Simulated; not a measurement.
Species: [amino(ethyl)boranyl]ethane, C4H12BN, net charge 0, singlet state. SMILES: NB(CC)CC

Atoms: C1, C2, B3, N4, C5, C6, H7, H8, H9, H10, H11, H12, H13, H14, H15, H16, H17, H18. Bonds: C1-C2, C1-H7, C1-H8, C1-H9, C2-B3, C2-H10, C2-H11, B3-N4, B3-C5, N4-H12, N4-H13, C5-C6, C5-H14, C5-H15, C6-H16, C6-H17, C6-H18.

Optimised bond lengths (Å) and angles (degrees) at several levels: HF/def2-TZVP with the program; r2SCAN/def2-TZVP with the program; wB97X-V/def2-TZVP with the program.

```json
[
 {"coordinate": "C1-C2", "HF/def2-TZVP": "…", "r2SCAN/def2-TZVP": "1.533", "wB97X-V/def2-TZVP": "1.535"},
 {"coordinate": "C1-H7", "HF/def2-TZVP": "…", "r2SCAN/def2-TZVP": "1.093", "wB97X-V/def2-TZVP": "1.095"},
 {"coordinate": "C2-B3", "HF/def2-TZVP": "…", "r2SCAN/def2-TZVP": "1.582", "wB97X-V/def2-TZVP": "1.589"},
 {"coordinate": "C2-H10", "HF/def2-TZVP": "…", "r2SCAN/def2-TZVP": "1.098", "wB97X-V/def2-TZVP": "1.098"},
 {"coordinate": "C2-H11", "HF/def2-TZVP": "…", "r2SCAN/def2-TZVP": "1.101", "wB97X-V/def2-TZVP": "1.101"},
 {"coordinate": "B3-N4", "HF/def2-TZVP": "…", "r2SCAN/def2-TZVP": "1.402", "wB97X-V/def2-TZVP": "1.405"},
 {"coordinate": "B3-C5", "HF/def2-TZVP": "…", "r2SCAN/def2-TZVP": "1.586", "wB97X-V/def2-TZVP": "1.592"},
 {"coordinate": "N4-H12", "HF/def2-TZVP": "…", "r2SCAN/def2-TZVP": "1.008", "wB97X-V/def2-TZVP": "1.008"},
 {"coordinate": "C2-C1-H7", "HF/def2-TZVP": "…", "r2SCAN/def2-TZVP": "111.3", "wB97X-V/def2-TZVP": "111.3"},
 {"coordinate": "C2-C1-H8", "HF/def2-TZVP": "…", "r2SCAN/def2-TZVP": "111.3", "wB97X-V/def2-TZVP": "111.3"},
 {"coordinate": "C2-C1-H9", "HF/def2-TZVP": "…", "r2SCAN/def2-TZVP": "111.9", "wB97X-V/def2-TZVP": "111.7"},
 {"coordinate": "H7-C1-H8", "HF/def2-TZVP": "…", "r2SCAN/def2-TZVP": "107.3", "wB97X-V/def2-TZVP": "107.4"},
 {"coordinate": "H7-C1-H9", "HF/def2-TZVP": "107.4", "r2SCAN/def2-TZVP": "107.4", "wB97X-V/def2-TZVP": "107.5"}
]
```

Complete the blanks.


- C1-C2, HF/def2-TZVP: 1.534
- C1-H7, HF/def2-TZVP: 1.085
- C2-B3, HF/def2-TZVP: 1.594
- C2-H10, HF/def2-TZVP: 1.088
- C2-H11, HF/def2-TZVP: 1.092
- B3-N4, HF/def2-TZVP: 1.401
- B3-C5, HF/def2-TZVP: 1.598
- N4-H12, HF/def2-TZVP: 0.993
- C2-C1-H7, HF/def2-TZVP: 111.6
- C2-C1-H8, HF/def2-TZVP: 111.4
- C2-C1-H9, HF/def2-TZVP: 111.4
- H7-C1-H8, HF/def2-TZVP: 107.5
